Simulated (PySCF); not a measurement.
SMILES C(=C\[Si](F)(F)F)/[SiH2]Cl (PBE0/def2-SVP optimised geometry):

```
12

Si    -2.560    -1.950     3.870
F     -2.142    -1.249     5.249
F     -1.951    -3.433     3.872
F     -4.157    -2.078     3.890
C     -1.949    -1.025     2.406
C     -1.137    -1.600     1.500
Si    -0.477    -0.695     0.000
Cl    -1.108    -1.672    -1.711
H     -2.260     0.021     2.274
H     -0.842    -2.648     1.646
H      1.012    -0.695     0.000
H     -1.012     0.695     0.000
```

Computed with PBE0/def2-TZVP run with PySCF 2.14.0.

### Question
What are the frontier orbital energies and the dipole moment?

### Answer
HOMO-2 -9.35 eV, HOMO-1 -9.11 eV, HOMO -9.02 eV, LUMO -2.05 eV, LUMO+1 0.18 eV; dipole moment 1.99 D.

On the same geometry PBE/def2-TZVP (PySCF 2.14.0) gives HOMO-2 -8.06 eV, HOMO-1 -7.81 eV, HOMO -7.66 eV, LUMO -2.97 eV, LUMO+1 -0.72 eV; dipole moment 1.84 D.

Meta-Löwdin charges at PBE0/def2-TZVP: Si1 1.66, F2 -0.49, F3 -0.49, F4 -0.49, C5 -0.39, C6 -0.30, Si7 0.69, Cl8 -0.29, H9 0.14, H10 0.14, H11 -0.09, H12 -0.09.
